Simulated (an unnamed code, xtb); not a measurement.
# CH2MgNSi: 8 structures ranked

8 gas-phase structures of CH2MgNSi, found in a search over its isomers (lower ones may exist). Each was relaxed with GFN2-xTB; where two conformers were screened, the lower at r2SCAN-D4/def2-SVP is listed:

A. `C1[N]2[Mg][Si]12`, a doublet
B. `[C]1=N[SiH2][Mg]1`, a doublet
C. a doublet given by its coordinates
D. `[CH2]1N=[Si][Mg]1`, a doublet
E. a doublet given by its coordinates
F. `C1=[N][Mg][SiH]1`, a doublet
G. `[CH]1=N[SiH][Mg]1`, a doublet
H. `[C]1=[N][Mg][SiH2]1`, a doublet

C (Å):

```xyz
6

C    -0.1392   -0.8990   -0.0509
Mg   -0.0435    1.3410    0.7796
N    -0.0491   -0.3850   -1.0938
Si   -0.0110   -0.9462    1.8150
H    -0.0607    2.8203    0.1428
H    -1.0798   -1.9650    2.0535
```

Close contacts (Å): C1–Mg2 2.39, C1–N3 1.17, C1–Si4 1.87, Mg2–N3 2.55, Mg2–Si4 2.51, Mg2–H5 1.61, Si4–H6 1.50.

E (Å):

```xyz
6

C    -0.1555   -1.2848   -1.2442
Mg   -2.5987   -0.9186   -0.3575
N    -0.4621   -0.8635   -0.0337
Si   -1.5203   -1.6588   -2.4423
H     0.8986   -1.4039   -1.5146
H     0.3486   -0.6805    0.5595
```

Close contacts (Å): C1–N3 1.32, C1–Si4 1.85, Mg2–N3 2.16, Mg2–Si4 2.46, C1–H5 1.09, N3–H6 1.02.

Q: Estimate their order in r2SCAN-D4/def2-SVP energy at these geometries, lowest first.

A: Calculated order at r2SCAN-D4/def2-SVP: H (0.000), B (0.610), C (0.694), E (0.788), A (0.860), F (1.335), G (1.344), D (1.344) eV. Less than 1 kcal/mol parts F and G; G and D, so the order within those pairs means little.

Energies above the lowest of each column, in eV:

| structure | GFN2-xTB | HF/STO-3G | r2SCAN-D4/def2-SVP |
| --- | --- | --- | --- |
| H | 0.592 | 0.193 | 0.000 |
| B | 0.587 | 0.674 | 0.610 |
| C | 0.437 | 0.000 | 0.694 |
| E | 0.198 | 1.595 | 0.788 |
| A | 0.382 | 1.246 | 0.860 |
| F | 0.491 | 1.307 | 1.335 |
| G | 0.512 | 2.314 | 1.344 |
| D | 0.000 | 2.345 | 1.344 |

r2SCAN-D4/def2-SVP puts H lowest; GFN2-xTB picks D, HF/STO-3G picks C. Some further structures that were screened fall inside this span and aren't listed. No reliable frequencies are at hand for these structures. Open shells are spin-unrestricted, some with notable spin contamination.

Over these structures GFN2-xTB departs from r2SCAN-D4/def2-SVP by 0.432 eV on average once a common shift is removed. The r2SCAN-D4/def2-SVP energy: about 2.7 s on a shared host (unnamed code, xtb 6.7.1 (Pople sets with spherical d functions)).
